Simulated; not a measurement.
A set of 12 reactions (isomerisation), with CCSD(T)/CBS values in kJ/mol:

```csv
reaction,ΔE
`Cl[SiH2][SiH]1CC1` → `C=C[SiH2][SiH2]Cl`,-25.0
`C[SiH]1BCC1` → `C=C([SiH3])BC`,-30.0
`C[O][GeH]([F])[Cl]` → `[OH][GeH]([F])[CH2]Cl`,55.8
`IC1BC1` → `C=CBI`,-169.6
`C[SiH]1BCC1` → `BC[SiH]1CC1`,15.1
`Cl[SiH]1CN1` → `N=C([SiH3])Cl`,114.5
`CC(N)(F)C=O` → `CC(F)OC=N`,7.3
`B/C=C(/O)OC` → `CCBC(=O)O`,-142.5
`O=C[SiH2]Cl` → `CO[Si]Cl`,-100.0
`CC1(C)C=CC=C1` → `C=CC1(C=C)CC1`,125.4
`C[SiH]1BCC1` → `CB/C=C/[SiH3]`,-23.8
`CC1C=N1` → `NC1C=C1`,56.6
```

Gas-phase electronic energies from the program, PBE0-D4/def2-TZVP geometries. CCSD(T)/CBS is the MP2 limit (def2-TZVPP, def2-QZVPP) plus CCSD(T) − MP2 in def2-TZVPP, frozen cores. Double bonds are as drawn, so ΔE can hold a change between cis and trans. Functionals use def2-TZVPP. B3LYP here is the variant with VWN-RPA as its local correlation; programs differ in this. def2 core potentials past Kr. For Ge, I outer-core shells are correlated without core-valence functions, which leaves a few kJ/mol of doubt a bond. Scalar relativity is left out up to krypton. Each species was taken in one conformer, which may not be the lowest.

Task: Give the mean, mean absolute and largest difference (level minus CCSD(T)/CBS, kJ/mol) for: PBE-D4, B3LYP-D4, ωB97X-V, ωB97M-V, B2PLYP, PBE0, B3LYP, HF/def2-TZVPP, MP2/def2-TZVPP, CCSD/def2-TZVPP, CCSD(T)/def2-TZVPP, MP2/def2-QZVPP, SCS-MP2/def2-QZVPP, CCSD/CBS(def2). (Estimate.)

Result: the program gave:
```tsv
level	mean	mean absolute	largest
PBE-D4	2.9	7.8	16.6
B3LYP-D4	-4.9	7.7	-15.7
ωB97X-V	5.2	6.3	13.0
ωB97M-V	1.4	5.0	-10.8
B2PLYP	-3.3	5.6	-12.2
PBE0	5.8	8.1	19.0
B3LYP	-6.0	8.8	-18.4
HF/def2-TZVPP	-8.2	19.0	-35.4
MP2/def2-TZVPP	3.0	4.6	11.7
CCSD/def2-TZVPP	-0.6	3.3	6.3
CCSD(T)/def2-TZVPP	-0.6	3.0	-8.0
MP2/def2-QZVPP	3.4	5.0	12.3
SCS-MP2/def2-QZVPP	0.3	3.2	7.4
CCSD/CBS(def2)	0.0	1.9	4.5
```

The largest T1 diagnostic in the set is 0.016, for `CCBC(=O)O` (customary mark 0.02).

CCSD(T)/CBS is a level of theory with its own doubt, and the functionals carry their triple-zeta basis error, so these figures describe this set and don't rank the functionals.

Wall times of runs on species here (7 to 17 atoms): PBE-D4/def2-TZVPP single point (22 runs), 1.8 to 8 s each on 2 to 4 threads, plus one NVIDIA H100 GPU for 2 of the runs; B97M-V/def2-TZVPP single point (13 runs), 4.5 to 17 s each on 2 to 4 threads, plus one NVIDIA H100 GPU for 2 of the runs; MP2/def2-QZVPP single point (22 runs), 5.5 to 55 s each on 2 to 4 threads, plus one NVIDIA H100 GPU for 2 of the runs; CCSD(T)/def2-TZVPP single point (22 runs), 10 s to 6 min each on 2 to 4 threads, plus one NVIDIA H100 GPU for 2 of the runs. They ran on various AMD EPYC, Arm Neoverse and Intel Xeon processors (where recorded). Some hosts and some GPUs were shared with other jobs. The program was a development build.
